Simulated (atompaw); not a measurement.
# Logarithmic derivatives: Al, PAW (atompaw)

atompaw 4.2.0.5 input, output lines left out:

```
Al 13
LDA-PW scalarrelativistic loggrid 1500 logderivrange -3 5 201
3 3 0 0 0 0
3 0 1.5
3 1 1.5
0 0 0
c
c
v
c
v
2
2.95 2.15 2.25 2.90
y
0.4
n
y
0.3
n
y
0.05
y
0.45
n
custom rrkj gramschmidtortho besselshape
3 1 troulliermartins
2.95
2.34
2.95
2.95
2.70
2.70
```

The phase is arctan(r·u′/u) with u = r·R(r), unwrapped; energies in Ry, scanned from -3 to 5 Ry. A pole is an energy at which the radial function vanishes at the test radius. The pseudo phase is shifted by a multiple of π to meet the all-electron one at the reference energy, and phase errors are pseudo minus all-electron; the curves can meet again beyond the range given. Levels narrower than the energy grid can be missing from the lists of poles.

| channel | radius (bohr) | reference energy (Ry) | poles, all-electron | poles, pseudo | unbroken range about the reference energy with phases within 0.05 rad | phase error 1 Ry above the reference energy (rad) |
| --- | --- | --- | --- | --- | --- | --- |
| s | 2.96 | -0.61 | 0.11 | 0.11, 3.32 | below 1.8 | -0.000 |
| p | 2.96 | -0.23 | 0.82 | 0.82, 4.93 | below 2.4 | -0.000 |
| d | 2.96 | 0.05 | 1.65 | 1.65, 2.88 | below 2.4 | +0.000 |

Phases in the s channel:

| E (Ry) | all-electron | pseudo |
| --- | --- | --- |
| -3.00 | 1.342 | 1.341 |
| -2.52 | 1.309 | 1.308 |
| -2.04 | 1.256 | 1.256 |
| -1.56 | 1.150 | 1.149 |
| -1.08 | 0.796 | 0.795 |
| -0.60 | -0.901 | -0.901 |
| -0.12 | -1.480 | -1.480 |
| 0.36 | -1.637 | -1.637 |
| 0.84 | -1.739 | -1.739 |
| 1.32 | -1.856 | -1.862 |
| 1.80 | -2.079 | -2.134 |
| 2.28 | -2.818 | -3.417 |
| 2.76 | -4.034 | -4.431 |
| 3.24 | -4.408 | -4.683 |
| 3.72 | -4.545 | -4.889 |
| 4.20 | -4.617 | -5.628 |
| 4.68 | -4.664 | -7.363 |

Cost: the atompaw run behind this took 2.6 s of wall time on one thread (processor not recorded).
